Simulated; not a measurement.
Species: Fe+. Configuration: [Ne] 3s2 3p5.75 3d6.25 4s1 (fractional occupations, a model configuration).

Calculated with a radial shooting solver on a logarithmic mesh with Libxc functionals: Dirac Kohn-Sham, BP86, spin-unpolarised, spherical densities, finite nucleus; open shells fill j = l - 1/2 first; Fermi nuclear charge, rms radius 3.7377 fm.

Energy parts (eV):
part                      energy
total                 -34615.910
kinetic                35097.601
electron-nucleus      -82620.319
Hartree                14424.989
exchange-correlation   -1518.181

Orbitals (lengths in bohr, moments of r in powers of bohr; r(90%) holds 90 % of the orbital's charge):
orbital  occ.  eigenvalue (eV)  r(90%)     <r^2>
1s1/2       2        -7009.717   0.104  0.004594
2s1/2       2        -828.7715   0.414   0.08404
2p1/2       2        -715.9300   0.383   0.06704
2p3/2       4        -703.4333   0.387   0.06866
3s1/2       2        -102.9000    1.21    0.7588
3p1/2       2         -69.9847    1.31    0.8551
3p3/2    3.75         -68.4401    1.33    0.8741
3d3/2       4         -16.4065    1.93     1.614
3d5/2    2.25         -16.2511    1.94     1.632
4s1/2       1         -12.5618    4.00     8.255

The highest occupied level is 4s1/2 at -12.562 eV. The electron density at the nucleus is 1.511e+04 e/bohr^3. Summed over all electrons, <r^2> = 25.47 bohr^2, which gives a Langevin (diamagnetic) susceptibility term of -20.2 x 10^-6 cm^3/mol. The density falls to 0.001 e/bohr^3 at r = 3.87 bohr.

Time and hardware: the run behind this needed 0.1 s of wall time on one thread (processor not recorded).
